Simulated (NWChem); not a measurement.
```tsv
	SMILES	formula	geometry optimised at
A	C#C/C=N/C#N	C4H2N2	PBE0/def2-SVP
B	COBP	CH6BOP	PBE-D3(BJ)/def2-SVP
C	C[O][Al]([SH])[F]	CH4AlFOS	PBE0/def2-SVP
D	C(F)B(F)CF	C2H4BF3	PBE0/def2-SVP
```

Q: Rank by dipole moment, lowest first, as NWChem gives it at PBE/6-311G**. Flexible species stand in one conformer each, which need not be the lowest.

A: C (1.20 D), D (1.52 D), B (1.81 D), A (5.16 D)
